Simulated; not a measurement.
`C[SiH2][NH][ZnH]` + `BS` → `B[S][ZnH]` + `C[SiH2]N`  (ligand exchange at a Zn–N bond)

Computed with an electronic-structure code on PBE0-D4/def2-TZVP structures; ΔE is electronic, products minus reactants. CCSD(T)/CBS is the MP2 limit (def2-TZVPP, def2-QZVPP) plus CCSD(T) − MP2 in def2-TZVPP, frozen cores. This one scheme is used for every species. DFT in def2-TZVPP. B3LYP here is the variant with VWN-RPA as its local correlation; programs differ in this. Scalar relativity is left out up to krypton. One conformer a species, not always the lowest.

```csv
level,ΔE (kJ/mol),difference from CCSD(T)/CBS
LDA (SPW92),-51.0,1.9
PBE-D4,-53.2,-0.3
BLYP-D4,-44.6,8.3
PBE-QIDH,-56.7,-3.8
B3LYP,-52.9,0.0
CCSD(T)/def2-SVP,-44.8,8.1
MP2/def2-TZVPP,-47.5,5.4
SCS-MP2/def2-TZVPP,-46.2,6.7
MP2/CBS(def2),-52.9,0.0
CCSD/CBS(def2),-53.8,-0.9
CCSD(T)/CBS,-52.9,0
```

Largest T1 diagnostic among the species: 0.017.

At CCSD(T), def2-SVP lies +8.1 kJ/mol from the extrapolated value and def2-TZVPP +5.3 kJ/mol. From PBE to PBE0 (25 % exact exchange), in def2-TZVPP and without D4, ΔE moves by −4.2 kJ/mol. In def2-TZVPP, CCSD(T) changes the Hartree–Fock value by +14.3 kJ/mol (the triples alone add +0.9 kJ/mol) and MP2 by +14.4 kJ/mol.

Wall-clock times of runs on species here (5 to 11 atoms): CCSD(T)/def2-SVP single point (2 runs), 0.3 to 2 s each on 2 threads; PBE0-D4/def2-TZVP vibrational analysis (4 runs), 8 s to 2.6 min each on 2 to 4 threads. They ran on AMD EPYC 7R13 or Intel Xeon Platinum 8488C (where recorded). Some hosts were shared with other jobs. The program was a development build.
